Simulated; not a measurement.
The numbers below are computed, except where a source is named.
Pa2+, 89 electrons, occupied as [Xe] 4f14 5d10 5f2 6s1.5 6p6 6d1 7p0.5 (fractional occupations, a model configuration).

Code: a radial shooting solver on a logarithmic mesh with Libxc functionals. Model: Dirac Kohn-Sham, PBE, spin-unpolarised, spherical densities, point nucleus; open shells fill j = l - 1/2 first.

Energy parts (eV):
total: -742884.18
kinetic: 906349.35
electron-nucleus: -1912753.62
Hartree: 276272.97
exchange-correlation: -12752.89

Orbitals (lengths in bohr, moments of r in powers of bohr; <r^-3> diverges for s and p1/2):
[
 {"orbital": "1s1/2", "occ.": "2", "eigenvalue (eV)": "-112809.9", "<r^-3>": "-", "<1/r>": "120.7"},
 {"orbital": "2s1/2", "occ.": "2", "eigenvalue (eV)": "-20992.28", "<r^-3>": "-", "<1/r>": "30.41"},
 {"orbital": "2p1/2", "occ.": "2", "eigenvalue (eV)": "-20230.06", "<r^-3>": "-", "<1/r>": "30.30"},
 {"orbital": "2p3/2", "occ.": "4", "eigenvalue (eV)": "-16602.43", "<r^-3>": "33950", "<1/r>": "22.50"},
 {"orbital": "3s1/2", "occ.": "2", "eigenvalue (eV)": "-5289.789", "<r^-3>": "-", "<1/r>": "11.07"},
 {"orbital": "3p1/2", "occ.": "2", "eigenvalue (eV)": "-4944.681", "<r^-3>": "-", "<1/r>": "10.96"},
 {"orbital": "3p3/2", "occ.": "4", "eigenvalue (eV)": "-4111.256", "<r^-3>": "8381", "<1/r>": "8.902"},
 {"orbital": "3d3/2", "occ.": "4", "eigenvalue (eV)": "-3564.865", "<r^-3>": "1489", "<1/r>": "8.805"},
 {"orbital": "3d5/2", "occ.": "6", "eigenvalue (eV)": "-3394.903", "<r^-3>": "1153", "<1/r>": "8.386"},
 {"orbital": "4s1/2", "occ.": "2", "eigenvalue (eV)": "-1349.195", "<r^-3>": "-", "<1/r>": "4.739"},
 {"orbital": "4p1/2", "occ.": "2", "eigenvalue (eV)": "-1194.464", "<r^-3>": "-", "<1/r>": "4.624"},
 {"orbital": "4p3/2", "occ.": "4", "eigenvalue (eV)": "-978.4345", "<r^-3>": "2196", "<1/r>": "3.916"},
 {"orbital": "4d3/2", "occ.": "4", "eigenvalue (eV)": "-732.0166", "<r^-3>": "364.8", "<1/r>": "3.735"},
 {"orbital": "4d5/2", "occ.": "6", "eigenvalue (eV)": "-692.1922", "<r^-3>": "275.1", "<1/r>": "3.588"},
 {"orbital": "4f5/2", "occ.": "6", "eigenvalue (eV)": "-368.6934", "<r^-3>": "67.24", "<1/r>": "3.315"},
 {"orbital": "4f7/2", "occ.": "8", "eigenvalue (eV)": "-358.4285", "<r^-3>": "63.02", "<1/r>": "3.260"},
 {"orbital": "5s1/2", "occ.": "2", "eigenvalue (eV)": "-308.9837", "<r^-3>": "-", "<1/r>": "2.090"},
 {"orbital": "5p1/2", "occ.": "2", "eigenvalue (eV)": "-249.6130", "<r^-3>": "-", "<1/r>": "1.977"},
 {"orbital": "5p3/2", "occ.": "4", "eigenvalue (eV)": "-199.3691", "<r^-3>": "508.6", "<1/r>": "1.716"},
 {"orbital": "5d3/2", "occ.": "4", "eigenvalue (eV)": "-112.7271", "<r^-3>": "69.13", "<1/r>": "1.492"},
 {"orbital": "5d5/2", "occ.": "6", "eigenvalue (eV)": "-105.3130", "<r^-3>": "51.43", "<1/r>": "1.438"},
 {"orbital": "5f5/2", "occ.": "2", "eigenvalue (eV)": "-17.7761", "<r^-3>": "5.259", "<1/r>": "0.8992"},
 {"orbital": "5f7/2", "occ.": "0", "eigenvalue (eV)": "-17.0198", "<r^-3>": "4.801", "<1/r>": "0.8771"},
 {"orbital": "6s1/2", "occ.": "1.5", "eigenvalue (eV)": "-60.7034", "<r^-3>": "-", "<1/r>": "0.8842"},
 {"orbital": "6p1/2", "occ.": "2", "eigenvalue (eV)": "-43.5751", "<r^-3>": "-", "<1/r>": "0.7841"},
 {"orbital": "6p3/2", "occ.": "4", "eigenvalue (eV)": "-35.1294", "<r^-3>": "82.99", "<1/r>": "0.6803"},
 {"orbital": "6d3/2", "occ.": "1", "eigenvalue (eV)": "-15.7731", "<r^-3>": "6.690", "<1/r>": "0.4773"},
 {"orbital": "6d5/2", "occ.": "0", "eigenvalue (eV)": "-15.0662", "<r^-3>": "4.891", "<1/r>": "0.4589"},
 {"orbital": "7p1/2", "occ.": "0.5", "eigenvalue (eV)": "-11.6887", "<r^-3>": "-", "<1/r>": "0.3043"},
 {"orbital": "7p3/2", "occ.": "0", "eigenvalue (eV)": "-10.3868", "<r^-3>": "13.26", "<1/r>": "0.2734"}
]

The highest occupied level is 7p1/2 at -11.689 eV. The configuration is held as typed, so some empty levels lie below it. Summed over all electrons, <r^2> = 68.73 bohr^2, which gives a Langevin (diamagnetic) susceptibility term of -54.4 x 10^-6 cm^3/mol.

Run time: the run behind this took 0.31 s (wall time) on one thread of Arm Neoverse N1. The host was shared with other jobs, which can slow a run.
